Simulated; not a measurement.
Values are calculated unless marked as measured or tabulated.
The lutetium ion Lu4+, 67 electrons, occupied as [Xe] 4f13. Level of theory: Dirac Kohn-Sham, LDA (Slater exchange, VWN5 correlation), spin-unpolarised, spherical densities, point nucleus; open shells fill j = l - 1/2 first (a radial shooting solver on a logarithmic mesh with Libxc functionals).

Unscreened Slater integrals over Kohn-Sham orbitals (hartree). Large and small components are both included. Empty in this configuration: 5d3/2.

integral,value
"F0(4f7/2,4f7/2)",1.3487
"F2(4f7/2,4f7/2)",0.64011
"F4(4f7/2,4f7/2)",0.40136
"F6(4f7/2,4f7/2)",0.28867
"F0(4f7/2,4f5/2)",1.3591
"F2(4f7/2,4f5/2)",0.64539
"F4(4f7/2,4f5/2)",0.40475
"G2(4f7/2,4f5/2)",0.64330
"G4(4f7/2,4f5/2)",0.40351
"G6(4f7/2,4f5/2)",0.29026
"F0(4f7/2,5p3/2)",0.80762
"F2(4f7/2,5p3/2)",0.26435
"G2(4f7/2,5p3/2)",0.12614
"G4(4f7/2,5p3/2)",0.099603
"F0(4f7/2,5p1/2)",0.85685
"G4(4f7/2,5p1/2)",0.11872
"F0(4f7/2,5d3/2)",0.63648
"F2(4f7/2,5d3/2)",0.16199
"G3(4f7/2,5d3/2)",0.060711
"G5(4f7/2,5d3/2)",0.046560
"F0(4f5/2,4f5/2)",1.3698
"F2(4f5/2,4f5/2)",0.65089
"F4(4f5/2,4f5/2)",0.40830
"F0(4f5/2,5p3/2)",0.80982
"F2(4f5/2,5p3/2)",0.26166
"G2(4f5/2,5p3/2)",0.12236
"G4(4f5/2,5p3/2)",0.097071
"F0(4f5/2,5p1/2)",0.85945
"G2(4f5/2,5p1/2)",0.14885
"F0(4f5/2,5d3/2)",0.63762
"F2(4f5/2,5d3/2)",0.15967
"G1(4f5/2,5d3/2)",0.070349
"G3(4f5/2,5d3/2)",0.058827
"F0(5p3/2,5p3/2)",0.66582
"F2(5p3/2,5p3/2)",0.36018
"F0(5p3/2,5p1/2)",0.68861
"G2(5p3/2,5p1/2)",0.36632
"F0(5p3/2,5d3/2)",0.56518
"F2(5p3/2,5d3/2)",0.28506
"G1(5p3/2,5d3/2)",0.34596
"G3(5p3/2,5d3/2)",0.21445
"F0(5p1/2,5p1/2)",0.71489
"F0(5p1/2,5d3/2)",0.57743
"G1(5p1/2,5d3/2)",0.32297
"F0(5d3/2,5d3/2)",0.50303
"F2(5d3/2,5d3/2)",0.26705

Run time: the calculation behind this needed 0.26 s of wall time on one thread (processor not recorded).
